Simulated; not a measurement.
Results of a calculation; reference values are marked as such.
Q: Numerical settings for neutral seaborgium, [Rn] 5f14 6d4 7s2. Level of theory: Dirac Kohn-Sham, BLYP, spin-unpolarised, spherical densities, finite nucleus; open shells fill j = l - 1/2 first; Fermi nuclear charge, rms radius 5.97 fm (estimated from 0.836 A^(1/3) + 0.57 fm) (a radial shooting solver on a logarithmic mesh with Libxc functionals). The defaults (mesh step 0.008 in ln r, mesh end at 40 bohr or more with all orbitals vanishing there, Anderson mixing 0.5 over 9 steps, residual threshold near 1e-9 with the energy settled to 1e-9 hartree or 1e-11 of itself, here a cap of 82 iterations) give E = -40747.300 hartree and 6d3/2 at -3.868 eV in 15 iterations. Times are rough (one thread of a shared host). One setting is changed at a time: mesh step in ln r 0.03; mesh step in ln r 0.2; mesh step in ln r 0.003; mesh end (bohr) 400; mesh end (bohr) 2; residual threshold 1e-05; residual threshold 0.01; mixing 0.2; linear mixing, mixing 0.2; linear mixing, mixing 0.8; mixing history 20; iteration cap 8. Which runs fail to converge, and which converge to a wrong energy?

A: Not converged within the cap: mesh step in ln r 0.2; linear mixing, mixing 0.2; linear mixing, mixing 0.8; iteration cap 8. Settled on a wrong energy, with an occupied level pushed above zero by the early mesh end: mesh end (bohr) 2 (+23 hartree). Apart from these: no run marked as converged misses the energy by more than 1 mhartree.

Time and hardware: 13 timed runs behind this (5 unconverged or failed) lasted 0.01 to 2.9 s of wall time each (median 0.24 s), on one thread of Arm Neoverse V2. The machines were shared, so the times are rough.
